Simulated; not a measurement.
Relaxation of Cu(NCMe)(OMe) (C₃H₆CuNO) with RKS r2SCAN-D4/def2-SVP.

```sh
$ dft run in.yaml --threads 4 --pin off --events-out ev --progress --plain --max-ram 8704MiB
```

```yaml
crystal:
  periodic: [false, false, false]
  atoms:
    - {symbol: C, position_ang: [0.074270, -0.459380, 2.029690]}
    - {symbol: C, position_ang: [0.038980, -0.553860, 3.454020]}
    - {symbol: C, position_ang: [-0.078310, 0.722910, -3.425040]}
    - {symbol: Cu, position_ang: [0.073870, -0.337380, -0.807840]}
    - {symbol: N, position_ang: [0.102650, -0.355550, 0.878340]}
    - {symbol: O, position_ang: [0.025350, -0.296380, -2.501170]}
    - {symbol: H, position_ang: [0.038200, -1.602590, 3.751790]}
    - {symbol: H, position_ang: [-0.864440, -0.074650, 3.832150]}
    - {symbol: H, position_ang: [0.912150, -0.061420, 3.882240]}
    - {symbol: H, position_ang: [-1.020790, 1.282290, -3.317960]}
    - {symbol: H, position_ang: [-0.052800, 0.292540, -4.435890]}
    - {symbol: H, position_ang: [0.750870, 1.443480, -3.340350]}
basis:
  gaussian: {orbitals: def2-SVP}
hamiltonian: {xc: r2scan, dispersion: d4}
scf: {lower_state_search: "off"}
output: {orbitals: {seedname: orbitals}}
relax: {f_tol: 0.02, max_steps: 100}
```

Run time 13 s (4 threads of AMD EPYC 9R14 on a shared host).

Positions (Å) and forces (eV/Å) at steps 1, 2, 3, 4, 5, 6, 7, 9 of 9:

```xyz
12
step=1 energy=-51371.0212 eV
C     0.074   -0.459    2.030    0.021    0.029    0.975
C     0.039   -0.554    3.454   -0.014   -0.005    0.103
C    -0.078    0.723   -3.425    0.069   -0.531    0.509
Cu    0.074   -0.337   -0.808    0.029    0.325   -0.468
N     0.103   -0.356    0.878    0.013   -0.231    0.300
O     0.025   -0.296   -2.501   -0.014   -0.314   -1.346
H     0.038   -1.603    3.752   -0.003   -0.342    0.205
H    -0.864   -0.075    3.832   -0.298    0.146    0.242
H     0.912   -0.061    3.882    0.291    0.156    0.248
H    -1.021    1.282   -3.318   -0.289    0.324   -0.145
H    -0.053    0.293   -4.436   -0.012    0.089   -0.464
H     0.751    1.443   -3.340    0.207    0.356   -0.158
12
step=2 energy=-51371.1532 eV
C     0.073   -0.469    2.065    0.042    0.145   -0.375
C     0.040   -0.564    3.502   -0.006   -0.003    0.048
C    -0.078    0.722   -3.470    0.036   -0.278    0.352
Cu    0.073   -0.322   -0.818    0.015    0.291   -0.327
N     0.101   -0.362    0.899   -0.040   -0.323    1.367
O     0.027   -0.295   -2.537   -0.020   -0.051   -0.995
H     0.038   -1.618    3.811    0.000   -0.097    0.052
H    -0.866   -0.083    3.895   -0.082    0.041    0.060
H     0.919   -0.072    3.940    0.084    0.044    0.062
H    -1.023    1.297   -3.384   -0.106    0.109   -0.045
H    -0.053    0.307   -4.496   -0.002   -0.001   -0.149
H     0.748    1.460   -3.407    0.078    0.122   -0.049
12
step=3 energy=-51371.2156 eV
C     0.070   -0.478    2.102    0.026    0.114   -0.079
C     0.042   -0.575    3.545    0.002   -0.016    0.028
C    -0.077    0.722   -3.513    0.005   -0.036    0.142
Cu    0.069   -0.292   -0.829    0.003    0.184   -0.131
N     0.093   -0.370    0.938   -0.043   -0.195    0.336
O     0.031   -0.291   -2.582    0.004   -0.051   -0.232
H     0.038   -1.632    3.858    0.000    0.020   -0.019
H    -0.863   -0.090    3.948    0.018   -0.008   -0.027
H     0.926   -0.085    3.984   -0.016   -0.008   -0.027
H    -1.027    1.304   -3.442    0.007    0.003   -0.002
H    -0.050    0.312   -4.548    0.001   -0.008    0.012
H     0.747    1.474   -3.463   -0.007    0.001   -0.001
12
step=4 energy=-51371.2215 eV
C     0.066   -0.480    2.109    0.023    0.091   -0.049
C     0.043   -0.576    3.552    0.002   -0.017    0.003
C    -0.075    0.720   -3.517   -0.005    0.042    0.035
Cu    0.065   -0.279   -0.836    0.004    0.089    0.010
N     0.086   -0.375    0.945   -0.039   -0.114    0.045
O     0.034   -0.298   -2.596    0.012   -0.081   -0.035
H     0.040   -1.632    3.864    0.000    0.012   -0.009
H    -0.860   -0.090    3.955    0.010   -0.004   -0.010
H     0.930   -0.086    3.985   -0.010   -0.005   -0.011
H    -1.026    1.301   -3.444    0.009   -0.006    0.003
H    -0.047    0.318   -4.555    0.000    0.001    0.015
H     0.746    1.476   -3.463   -0.006   -0.008    0.003
12
step=5 energy=-51371.2237 eV
C     0.061   -0.480    2.105    0.019    0.064    0.001
C     0.044   -0.572    3.548    0.000   -0.014   -0.006
C    -0.073    0.719   -3.510   -0.008    0.064   -0.019
Cu    0.060   -0.281   -0.843    0.005    0.023    0.041
N     0.077   -0.385    0.942   -0.031   -0.057   -0.057
O     0.039   -0.314   -2.605    0.012   -0.067    0.023
H     0.042   -1.627    3.863    0.000    0.005   -0.003
H    -0.857   -0.084    3.953    0.005   -0.001   -0.002
H     0.932   -0.080    3.976   -0.005   -0.001   -0.003
H    -1.026    1.297   -3.430    0.007   -0.008    0.005
H    -0.044    0.332   -4.553    0.000    0.002    0.014
H     0.745    1.476   -3.446   -0.004   -0.010    0.006
12
step=6 energy=-51371.2257 eV
C     0.053   -0.482    2.093    0.011    0.026    0.006
C     0.046   -0.561    3.537    0.000   -0.006   -0.010
C    -0.070    0.719   -3.493   -0.002    0.031   -0.038
Cu    0.052   -0.307   -0.856    0.004   -0.025    0.030
N     0.061   -0.409    0.928   -0.016   -0.009   -0.056
O     0.046   -0.342   -2.620    0.005   -0.011    0.034
H     0.047   -1.613    3.860    0.000   -0.003    0.002
H    -0.853   -0.070    3.943   -0.003    0.003    0.005
H     0.937   -0.065    3.954    0.002    0.002    0.004
H    -1.025    1.290   -3.395    0.006   -0.007    0.001
H    -0.038    0.363   -4.547   -0.001    0.011    0.019
H     0.745    1.477   -3.405   -0.006   -0.011    0.002
12
step=7 energy=-51371.2264 eV
C     0.052   -0.484    2.086    0.000   -0.002    0.004
C     0.046   -0.554    3.531    0.000    0.009    0.002
C    -0.069    0.722   -3.485    0.000    0.018    0.025
Cu    0.050   -0.332   -0.862   -0.003   -0.002    0.018
N     0.055   -0.426    0.921   -0.001   -0.008   -0.011
O     0.052   -0.352   -2.625    0.001   -0.006   -0.014
H     0.047   -1.605    3.861    0.000    0.000   -0.006
H    -0.851   -0.061    3.936    0.001    0.000   -0.002
H     0.938   -0.056    3.944    0.000    0.000    0.000
H    -1.025    1.288   -3.377    0.004   -0.001   -0.002
H    -0.038    0.381   -4.543    0.001   -0.008   -0.010
H     0.745    1.479   -3.386   -0.004    0.001   -0.004
12
step=9 energy=-51371.2266 eV
C     0.048   -0.494    2.079   -0.004   -0.008   -0.001
C     0.048   -0.545    3.524    0.002    0.001   -0.001
C    -0.068    0.725   -3.474    0.006   -0.001    0.013
Cu    0.044   -0.361   -0.869    0.002    0.000   -0.013
N     0.046   -0.453    0.912    0.003    0.002    0.007
O     0.056   -0.364   -2.634   -0.005    0.002    0.000
H     0.050   -1.591    3.866    0.000    0.001    0.000
H    -0.849   -0.047    3.926   -0.001    0.001    0.000
H     0.940   -0.042    3.928    0.000    0.001    0.000
H    -1.025    1.287   -3.357   -0.004   -0.001   -0.006
H    -0.034    0.403   -4.539    0.000   -0.001    0.009
H     0.744    1.483   -3.360    0.001    0.002   -0.007
```
